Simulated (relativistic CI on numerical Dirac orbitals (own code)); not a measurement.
Forbidden transitions in Fm¹³⁺

These numbers are calculated, not measured: Dirac-Coulomb-Breit CI, KLI orbitals optimised for each configuration, model QED (radiative potential, 1s self-energy scaled to tabulated hydrogen-like ionisation energies), unscaled Slater integrals (own radial code, finite nucleus).

CI space (outside the closed core [Xe] 4f14 5d10): 5f5 6s2 6p2, 5f3 6s2 6p4, 5f7 6s2, 5f7 6s 6p, 5f6 6s2 7s, 5f5 6s2 7s2, 5f4 6s2 6p 7s2. The list is cut by size and lacks configurations that can hold low levels.

```
λ vac (nm)                      Lower                      Upper  Type   A (s⁻¹)  log gf
    172.91    5f5 6s2 6p2 6H°_5/2 [1]   5f5 6s2 6p2 4H°_7/2 [24]    M1  4.30e+01   -6.81
    202.90    5f5 6s2 6p2 6H°_7/2 [2]   5f5 6s2 6p2 4G°_5/2 [30]    M1  1.12e+02   -6.38
    214.70    5f5 6s2 6p2 6H°_7/2 [2]   5f5 6s2 6p2 4I°_9/2 [27]    M1  2.86e+01   -6.70
    216.92    5f5 6s2 6p2 6H°_5/2 [1]   5f5 6s2 6p2 4F°_3/2 [15]    M1  4.55e+01   -6.89
    225.59    5f5 6s2 6p2 6H°_7/2 [2]   5f5 6s2 6p2 4H°_7/2 [24]    M1  6.54e+01   -6.40
    230.96    5f5 6s2 6p2 6F°_5/2 [3]   5f5 6s2 6p2 4G°_5/2 [30]    M1  4.09e+01   -6.71
    244.41    5f5 6s2 6p2 6H°_5/2 [1]   5f5 6s2 6p2 6F°_5/2 [12]    M1  8.99e+01   -6.32
    260.83    5f5 6s2 6p2 6F°_5/2 [3]   5f5 6s2 6p2 4H°_7/2 [24]    M1  2.42e+02   -5.70
    290.96    5f5 6s2 6p2 6H°_9/2 [6]   5f5 6s2 6p2 4H°_7/2 [24]    M1  8.07e+01   -6.09
    300.03    5f5 6s2 6p2 6H°_7/2 [2]   5f5 6s2 6p2 4P°_5/2 [17]    M1  4.68e+01   -6.42
    306.79    5f5 6s2 6p2 6H°_7/2 [2]   5f5 6s2 6p2 4I°_9/2 [16]    M1  4.10e+02   -5.24
    308.69    5f5 6s2 6p2 6F°_7/2 [8]   5f5 6s2 6p2 4G°_5/2 [30]    M1  1.72e+02   -5.83
    309.15    5f5 6s2 6p2 6F°_3/2 [4]   5f5 6s2 6p2 6P°_3/2 [22]    M1  7.05e+01   -6.39
    311.65   5f5 6s2 6p2 6H°_11/2 [7]  5f5 6s2 6p2 4H°_11/2 [29]    M1  2.77e+01   -6.31
    313.81    5f5 6s2 6p2 6F°_3/2 [4]   5f5 6s2 6p2 4D°_1/2 [21]    M1  3.88e+02   -5.94
    336.86    5f5 6s2 6p2 6F°_7/2 [8]   5f5 6s2 6p2 4I°_9/2 [27]    M1  1.44e+02   -5.61
    338.08   5f5 6s2 6p2 6H°_11/2 [7]   5f5 6s2 6p2 4G°_9/2 [25]    M1  3.96e+01   -6.17
    342.51    5f5 6s2 6p2 6F°_7/2 [8]   5f5 6s2 6p2 4G°_9/2 [25]    M1  7.90e+01   -5.86
    343.08    5f5 6s2 6p2 6H°_9/2 [6]   5f5 6s2 6p2 4G°_7/2 [20]    M1  1.79e+02   -5.60
    364.87    5f5 6s2 6p2 6H°_7/2 [2]   5f5 6s2 6p2 6F°_5/2 [12]    M1  2.04e+02   -5.61
    365.75    5f5 6s2 6p2 6F°_5/2 [3]   5f5 6s2 6p2 4P°_5/2 [17]    M1  3.54e+02   -5.37
    385.22  5f5 6s2 6p2 6H°_13/2 [10]  5f5 6s2 6p2 4L°_15/2 [26]    M1  7.54e+01   -5.57
    399.25    5f5 6s2 6p2 6F°_3/2 [4]   5f5 6s2 6p2 4F°_3/2 [15]    M1  1.36e+02   -5.89
    411.92    5f5 6s2 6p2 6H°_9/2 [6]  5f5 6s2 6p2 4K°_11/2 [19]    M1  1.48e+02   -5.35
    420.71   5f5 6s2 6p2 6F°_9/2 [11]  5f5 6s2 6p2 4H°_11/2 [29]    M1  5.13e+01   -5.79
    437.42    5f5 6s2 6p2 6F°_1/2 [5]   5f5 6s2 6p2 4F°_3/2 [15]    M1  2.92e+02   -5.47
    441.73    5f5 6s2 6p2 6H°_9/2 [6]   5f5 6s2 6p2 4I°_9/2 [16]    M1  7.44e+01   -5.66
    450.16    5f5 6s2 6p2 6F°_7/2 [8]   5f5 6s2 6p2 4G°_7/2 [20]    M1  1.05e+02   -5.59
    459.74   5f5 6s2 6p2 6F°_9/2 [11]   5f5 6s2 6p2 4I°_9/2 [27]    M1  9.92e+01   -5.50
    466.90    5f5 6s2 6p2 6F°_5/2 [3]   5f5 6s2 6p2 6F°_5/2 [12]    M1  9.28e+01   -5.74
    473.09    5f5 6s2 6p2 6H°_9/2 [6]  5f5 6s2 6p2 6F°_11/2 [13]    M1  6.65e+01   -5.57
    473.71   5f5 6s2 6p2 4M°_15/2 [9]  5f5 6s2 6p2 4M°_17/2 [23]    M1  1.79e+02   -4.97
    475.02    5f5 6s2 6p2 6H°_5/2 [1]    5f5 6s2 6p2 6F°_3/2 [4]    M1  8.08e+01   -5.96
    503.46    5f5 6s2 6p2 6F°_3/2 [4]   5f5 6s2 6p2 6F°_5/2 [12]    M1  2.01e+02   -5.34
    512.91    5f5 6s2 6p2 6H°_5/2 [1]    5f5 6s2 6p2 6F°_5/2 [3]    M1  1.66e+02   -5.41
    564.12   5f5 6s2 6p2 6H°_11/2 [7]  5f5 6s2 6p2 4K°_11/2 [19]    M1  7.93e+01   -5.34
    566.54   5f5 6s2 6p2 6H°_11/2 [7]  5f5 6s2 6p2 4L°_13/2 [18]    M1  8.61e+01   -5.24
    592.04    5f5 6s2 6p2 6H°_7/2 [2]    5f5 6s2 6p2 6F°_7/2 [8]    M1  3.25e+01   -5.86
    599.00   5f5 6s2 6p2 4F°_3/2 [15]   5f5 6s2 6p2 4G°_5/2 [30]    M1  9.54e+01   -5.51
    733.19  5f5 6s2 6p2 6H°_13/2 [10]  5f5 6s2 6p2 4L°_13/2 [18]    M1  8.82e+01   -5.00
    740.32    5f5 6s2 6p2 6H°_5/2 [1]    5f5 6s2 6p2 6H°_7/2 [2]    M1  1.59e+02   -4.98
    760.16   5f5 6s2 6p2 4M°_15/2 [9]  5f5 6s2 6p2 6H°_15/2 [14]    M1  1.10e+02   -4.82
    811.70  5f5 6s2 6p2 4L°_13/2 [18]  5f5 6s2 6p2 4L°_15/2 [26]    M1  4.88e+01   -5.11
    917.27    5f5 6s2 6p2 6F°_5/2 [3]    5f5 6s2 6p2 6F°_7/2 [8]    M1  6.51e+01   -5.18
    1004.2    5f5 6s2 6p2 6H°_7/2 [2]    5f5 6s2 6p2 6H°_9/2 [6]    M1  8.22e+01   -4.91
```

Terms are leading LS components. Brackets give the number of a level in order of energy, since labels repeat. The list gives strong lines, with weight on those to low levels, among the lowest 400 of 8967 levels, so that lines to higher ones, which can be the strongest, are missing. Levels whose partners in the same complex of configurations lie outside the list can be far off, and so can their lines. Rates are taken at the computed energies, electric ones in the length gauge.

At this charge energies of transitions that change n are usually good to better than 1 %, and those within a shell (Δn = 0) to a few per cent. Terms inside the open d or f shell come out 10 to 20 % too wide with unscaled integrals. Levels and lines within the n = 5 or 6 shells can be off by up to 10 % or somewhat more, and those that change n by about 2 %, since core polarisation is missing.

LS names give the leading component of a level, which can be under half, so a name can repeat, a term be missing and a line seem to break the LS rules.

Timing: the run behind this took 28 s of wall time on one thread (processor not recorded).
